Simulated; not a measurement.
System: scandium atom, Sc, net charge 0, doublet state.

Wanted: ionisation energy (to the triplet state of charge +1; each state is the SCF solution reached for its spin; for the doublet the Hartree-Fock reference is unstable and T1 is 0.027), in eV. Cores are frozen in MP2, double hybrids, RPA and coupled cluster. Open shells: UHF or UKS. Spin-orbit coupling is left out. The frozen core is the preceding noble-gas configuration, with the filled d and f shells of earlier blocks. No relativistic terms. 

| level | program | ionisation energy (eV) |
|---|---|---|
| RI-HF/def2-TZVPPD | unnamed code | 5.38 |
| RI-HF/def2-QZVPPD | unnamed code | (withheld) |
| SVWN5/def2-TZVPD | unnamed code | 6.49 |
| PBE/def2-TZVPD | unnamed code | 6.30 |
| r2SCAN/def2-TZVPD | unnamed code | 6.05 |
| B3LYP/def2-TZVPD | unnamed code | 6.46 |
| PBE0/def2-TZVPD | unnamed code | (withheld) |
| BHLYP/def2-TZVPD | unnamed code | 6.34 |
| CAM-B3LYP/def2-TZVPD | unnamed code | 6.41 |
| wB97M-V/def2-TZVPD | unnamed code | (withheld) |
| wB97X-V/def2-TZVPD | unnamed code | (withheld) |
| B2PLYP/def2-TZVPD | unnamed code | 6.35 |
| RI-MP2/def2-TZVPPD | unnamed code | (withheld) |
| RI-MP2/def2-QZVPPD | unnamed code | 5.98 |
| CCSD/def2-SVPD | unnamed code | 6.27 |
| CCSD/def2-TZVPPD | unnamed code | 6.32 |
| CCSD/def2-QZVPPD | unnamed code | 6.32 |
| CCSD(T)/def2-SVPD | unnamed code | 6.29 |
| CCSD(T)/def2-TZVPPD | unnamed code | 6.35 |
| CCSD(T)/def2-QZVPPD | unnamed code | 6.35 |

**Question.** Complete the blanks.

**Answer.** 
- RI-HF/def2-QZVPPD, ionisation energy (eV): 5.37
- PBE0/def2-TZVPD, ionisation energy (eV): 6.24
- wB97M-V/def2-TZVPD, ionisation energy (eV): 6.38
- wB97X-V/def2-TZVPD, ionisation energy (eV): 6.20
- RI-MP2/def2-TZVPPD, ionisation energy (eV): 5.97

The program is a quantum-chemistry and plane-wave code.
